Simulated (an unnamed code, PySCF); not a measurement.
CH$_{3}$Cl$_{3}$Sn, charge -1, doublet, geometry from GFN2-xTB (such geometries of metal compounds can be far from the true shape) (a state made from the parent by changing its charge; the spin is typed, not shown lowest) (all electrons, no relativity) (a gas-phase anion, which may not be bound at this level). Base run: CASSCF(3,5)/STO-3G (PySCF).

The PySCF input:
```python
from pyscf import gto, scf, mcscf
import numpy

mol = gto.Mole()
mol.atom = '''
    C    -2.80906159   -0.37748751    0.13197443
    Sn   -0.24489022   -0.03290885    0.01150535
    Cl    0.87912394   -1.44033672   -1.76343354
    Cl    0.42897404    2.34850662   -0.50756728
    Cl    0.95136490   -0.60453860    2.16484746
    H    -2.95802404   -1.36171706    0.55099729
    H    -3.18561467    0.40843833    0.76994475
    H    -3.16834975   -0.29808555   -0.88344919
'''
mol.basis = 'sto-3g'
mol.charge = -1
mol.spin = 1
mol.verbose = 4
mol.build()

mf = scf.ROHF(mol)
mf.kernel()
mc = mcscf.CASSCF(mf, 5, 3)
mc.fix_spin_(ss=0.75)
mc.kernel()
occ = numpy.linalg.eigvalsh(mc.fcisolver.make_rdm1(mc.ci, mc.ncas, mc.nelecas))[::-1]
ss = mc.fcisolver.spin_square(mc.ci, mc.ncas, mc.nelecas)[0]
print('natural occupations', occ.round(4), ' <S^2>', round(ss, 4))
```

Programs used: unnamed code, PySCF; a row that names a program was run with it.

Each row names what was changed in the base input (with any setting that the change needs).

```
change                                                ΔE vs base (mEh)                 natural occupations  <S^2> of the state
----------------------------------------------------  ----------------  ----------------------------------  ------------------
base                                                             0.000            1.94 0.99 0.04 0.01 0.01                0.75
orbitals = fixed (CASCI)                                           ___            1.95 0.99 0.04 0.01 0.01                0.75
code = unnamed; correction = SC-NEVPT2, all electrons           -69.047                                   -                   -
orbitals = fixed (CASCI); correction = SC-NEVPT2               -68.227            1.95 0.99 0.04 0.01 0.01                0.75
correction = SC-NEVPT2                                         -69.064            1.94 0.99 0.04 0.01 0.01                0.75
active space = 5 electrons, 7 orbitals                          -7.552  1.99 1.94 0.99 0.05 0.02 0.02 0.00                0.75
active space = 7 electrons, 8 orbitals                             ___                                 ___                0.75
active space = 9 electrons, 7 orbitals                             ___                                 ___                0.75
solver = newton                                                  0.000            1.94 0.99 0.04 0.01 0.01                0.75
active space = 7 electrons, 6 orbitals                          -7.964       1.99 1.99 1.94 1.00 0.05 0.03                0.75
fix_spin_ = off                                                  0.000            1.94 0.99 0.04 0.01 0.01                0.75
```

Problem. What belongs in the gaps?

Solution. 
- orbitals = fixed (CASCI), ΔE vs base (mEh): 6.114
- active space = 7 electrons, 8 orbitals, ΔE vs base (mEh): -15.177
- active space = 7 electrons, 8 orbitals, natural occupations: 1.98 1.98 1.93 0.99 0.05 0.03 0.03 0.00
- active space = 9 electrons, 7 orbitals, ΔE vs base (mEh): -9.186
- active space = 9 electrons, 7 orbitals, natural occupations: 2.00 1.99 1.99 1.94 1.00 0.05 0.03

Active orbitals are taken around the Fermi level unless the row says otherwise; CASSCF can end in different local minima, and two programs can end on different orbitals. State-averaged rows give the lowest state.

Open shells are given as the SCF converged; they aren't shown to be the lowest states, and a large step between rows can be another state.

A gas-phase anion may not be bound at this level; its values then depend on the basis.
